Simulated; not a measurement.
# C3H8BI: structure from calculated spectroscopic constants

These gas-phase data were calculated for one isomer of C3H8BI at B3LYP-D3(BJ)/def2-SVP (harmonic, unscaled wavenumbers; equilibrium rotational constants with average atomic masses):

| Quantity | Value |
| --- | --- |
| rotational constants | 6.101, 1.121, 0.9635 GHz |
| all wavenumbers above 1500 cm⁻¹ | 3150, 3107, 3107, 3067, 3040, 3029, 3013, 3010 |

Candidates:

(1) `CCB(C)I`, a singlet
(2) `CCCBI`, a singlet

Assign the data to one candidate and say why.

Candidate (1). No mode falls between 2350 and 2900 cm⁻¹, where the B–H stretch of (2) would stand.

The same quantities for all candidates:

```tsv
	rotational constants (GHz)	wavenumbers above 1500 cm⁻¹	E above the lowest, B3LYP-D3(BJ)/def2-SVP (kcal/mol)
(1)	6.101, 1.121, 0.9635	3150, 3107, 3107, 3067, 3040, 3029, 3013, 3010	0.0
(2)	8.271, 0.9302, 0.8493	3108, 3099, 3072, 3036, 3021, 2993, 2969, 2645	11.7
```

Each candidate is one conformer. Atoms past krypton carry core potentials. Programs: an electronic-structure code.

Time and hardware: 4 timed runs behind this (inputs of 13 atoms) took 20 s to 4.1 min of wall time each, on 2 threads of Arm Neoverse V1. The hosts were shared with other jobs. The program was a development build.
